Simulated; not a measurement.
Reaction (substitution at a C–C bond): `CCCCS` + `[SH][GeH3]` → `SC[S][GeH3]` + `CCC`

Computed with an electronic-structure code on PBE0-D4/def2-TZVP structures; ΔE is electronic, products minus reactants. CCSD(T)/CBS is the MP2 limit (def2-TZVPP, def2-QZVPP) plus CCSD(T) − MP2 in def2-TZVPP, frozen cores. DFT in def2-TZVPP. B3LYP here is the variant with VWN-RPA as its local correlation; programs differ in this. For Ge outer-core shells are correlated without core-valence functions, which leaves a few kJ/mol of doubt a bond. Scalar relativity is left out up to krypton. Each species was taken in one conformer, which may not be the lowest.

```json
{"level": "PBE-D4", "ΔE (kcal/mol)": "3.0", "difference from CCSD(T)/CBS": "-1.2"}
{"level": "B3LYP-D4", "ΔE (kcal/mol)": "3.4", "difference from CCSD(T)/CBS": "-0.8"}
{"level": "ωB97X-V", "ΔE (kcal/mol)": "4.8", "difference from CCSD(T)/CBS": "0.6"}
{"level": "ωB97M-V", "ΔE (kcal/mol)": "4.5", "difference from CCSD(T)/CBS": "0.3"}
{"level": "B2PLYP", "ΔE (kcal/mol)": "4.5", "difference from CCSD(T)/CBS": "0.3"}
{"level": "PBE", "ΔE (kcal/mol)": "3.8", "difference from CCSD(T)/CBS": "-0.4"}
{"level": "r2SCAN", "ΔE (kcal/mol)": "4.3", "difference from CCSD(T)/CBS": "0.1"}
{"level": "PBE0", "ΔE (kcal/mol)": "4.7", "difference from CCSD(T)/CBS": "0.5"}
{"level": "B3LYP", "ΔE (kcal/mol)": "4.8", "difference from CCSD(T)/CBS": "0.6"}
{"level": "HF/def2-TZVPP", "ΔE (kcal/mol)": "6.9", "difference from CCSD(T)/CBS": "2.7"}
{"level": "MP2/def2-TZVPP", "ΔE (kcal/mol)": "4.2", "difference from CCSD(T)/CBS": "0.0"}
{"level": "SCS-MP2/def2-TZVPP", "ΔE (kcal/mol)": "4.6", "difference from CCSD(T)/CBS": "0.4"}
{"level": "CCSD(T)/def2-TZVPP", "ΔE (kcal/mol)": "5.2", "difference from CCSD(T)/CBS": "1.0"}
{"level": "SCS-MP2/def2-QZVPP", "ΔE (kcal/mol)": "4.2", "difference from CCSD(T)/CBS": "0.0"}
{"level": "HF/CBS(def2)", "ΔE (kcal/mol)": "7.1", "difference from CCSD(T)/CBS": "2.9"}
{"level": "CCSD/CBS(def2)", "ΔE (kcal/mol)": "4.8", "difference from CCSD(T)/CBS": "0.6"}
{"level": "CCSD(T)/CBS", "ΔE (kcal/mol)": "4.2", "difference from CCSD(T)/CBS": "0"}
```

Largest T1 diagnostic among the species: 0.011.

From PBE to PBE0 (25 % exact exchange), in def2-TZVPP and without D4, ΔE moves by +0.9 kcal/mol. The D4 term adds −1.4 kcal/mol with B3LYP and −0.7 kcal/mol with PBE0; it sums over pairs of atoms, weighted by their polarisabilities, and B3LYP, whose exchange is more repulsive, gets the larger term. In def2-TZVPP, CCSD(T) changes the Hartree–Fock value by −1.7 kcal/mol (the triples alone add −0.6 kcal/mol) and MP2 changes it by −2.7 kcal/mol.

CCSD(T)/CBS has its own doubt, a few kJ/mol and more with outer-core shells, so smaller differences from it don't rank the levels.

Wall times of runs on species here (6 to 15 atoms): PBE-D4/def2-TZVPP single point (4 runs), 1.5 to 3.8 s each; B3LYP-D4/def2-TZVPP single point (4 runs), 2.2 to 8 s each; B97M-V/def2-TZVPP single point (3 runs), 4 to 15 s each; wB97M-V/def2-TZVPP single point (4 runs), 6.5 to 18 s each; MP2/def2-QZVPP single point (4 runs), 7.5 to 45 s each; CCSD(T)/def2-TZVPP single point (4 runs), 13 s to 18 min each. They ran on 2 to 4 threads of Arm Neoverse V1 (where recorded). Some hosts were shared, so the times are rough. The program was a development build.
